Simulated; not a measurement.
`F[SiH2][SiH3]` + `NC(O)=S` → `OC(=S)N[SiH3]` + `F[SiH3]`  (cleavage of the Si–Si bond)

Isolated molecules relaxed with PBE0-D4/def2-TZVP; ΔE leaves out vibrations. CCSD(T)/CBS adds triple-zeta CCSD(T) − MP2 to the extrapolated MP2 energy (def2 sets, frozen cores). This one scheme is used for every species. DFT in def2-TZVPP. B3LYP here is the variant with VWN-RPA as its local correlation; programs differ in this. One conformer a species, not always the lowest.

```json
{"level": "PBE-D4", "ΔE (kcal/mol)": "-9.6", "difference from CCSD(T)/CBS": "5.5"}
{"level": "r2SCAN-D4", "ΔE (kcal/mol)": "-12.4", "difference from CCSD(T)/CBS": "2.7"}
{"level": "PBE0-D4", "ΔE (kcal/mol)": "-10.9", "difference from CCSD(T)/CBS": "4.2"}
{"level": "B3LYP-D4", "ΔE (kcal/mol)": "-13.6", "difference from CCSD(T)/CBS": "1.5"}
{"level": "ωB97X-V", "ΔE (kcal/mol)": "-13.3", "difference from CCSD(T)/CBS": "1.8"}
{"level": "ωB97M-V", "ΔE (kcal/mol)": "-15.0", "difference from CCSD(T)/CBS": "0.1"}
{"level": "B2PLYP", "ΔE (kcal/mol)": "-14.5", "difference from CCSD(T)/CBS": "0.6"}
{"level": "PBE", "ΔE (kcal/mol)": "-8.8", "difference from CCSD(T)/CBS": "6.3"}
{"level": "r2SCAN", "ΔE (kcal/mol)": "-12.2", "difference from CCSD(T)/CBS": "2.9"}
{"level": "PBE0", "ΔE (kcal/mol)": "-10.2", "difference from CCSD(T)/CBS": "4.9"}
{"level": "B3LYP", "ΔE (kcal/mol)": "-12.3", "difference from CCSD(T)/CBS": "2.8"}
{"level": "HF/def2-TZVPP", "ΔE (kcal/mol)": "-15.7", "difference from CCSD(T)/CBS": "-0.6"}
{"level": "MP2/def2-TZVPP", "ΔE (kcal/mol)": "-17.8", "difference from CCSD(T)/CBS": "-2.7"}
{"level": "SCS-MP2/def2-TZVPP", "ΔE (kcal/mol)": "-17.7", "difference from CCSD(T)/CBS": "-2.6"}
{"level": "CCSD/def2-TZVPP", "ΔE (kcal/mol)": "-15.2", "difference from CCSD(T)/CBS": "-0.1"}
{"level": "CCSD(T)/def2-TZVPP", "ΔE (kcal/mol)": "-15.4", "difference from CCSD(T)/CBS": "-0.3"}
{"level": "HF/def2-QZVPP", "ΔE (kcal/mol)": "-16.0", "difference from CCSD(T)/CBS": "-0.9"}
{"level": "MP2/def2-QZVPP", "ΔE (kcal/mol)": "-17.7", "difference from CCSD(T)/CBS": "-2.6"}
{"level": "SCS-MP2/def2-QZVPP", "ΔE (kcal/mol)": "-17.6", "difference from CCSD(T)/CBS": "-2.5"}
{"level": "HF/CBS(def2)", "ΔE (kcal/mol)": "-16.0", "difference from CCSD(T)/CBS": "-0.9"}
{"level": "MP2/CBS(def2)", "ΔE (kcal/mol)": "-17.5", "difference from CCSD(T)/CBS": "-2.4"}
{"level": "CCSD/CBS(def2)", "ΔE (kcal/mol)": "-14.9", "difference from CCSD(T)/CBS": "0.2"}
{"level": "CCSD(T)/CBS", "ΔE (kcal/mol)": "-15.1", "difference from CCSD(T)/CBS": "0"}
```

Largest T1 diagnostic among the species: 0.016.

From PBE to PBE0 (25 % exact exchange), in def2-TZVPP and without D4, ΔE moves by −1.4 kcal/mol. The D4 term adds −1.4 kcal/mol with B3LYP and −0.7 kcal/mol with PBE0; it sums over pairs of atoms, weighted by their polarisabilities, and B3LYP, whose exchange is more repulsive, gets the larger term.

CCSD(T)/CBS has its own doubt, a few kJ/mol and more with outer-core shells, so smaller differences from it don't rank the levels.

Wall times of runs on species here (5 to 10 atoms): PBE-D4/def2-TZVPP single point (4 runs), 0.65 to 2.4 s each on 2 to 4 threads; B3LYP-D4/def2-TZVPP single point (4 runs), 0.85 to 4.4 s each on 2 to 4 threads; B97M-V/def2-TZVPP single point (3 runs), 2.8 to 7.5 s each on 2 threads; CCSD(T)/def2-QZVPP single point, 13 s on 2 threads; PBE0-D4/def2-TZVP relaxation (4 runs), 2.8 to 27 s each on 2 to 4 threads; PBE0-D4/def2-TZVP vibrational analysis (3 runs), 7.5 to 78 s each on 2 threads. The processor was Arm Neoverse V1 (where recorded). Some hosts were shared with other jobs. The program was a development build.
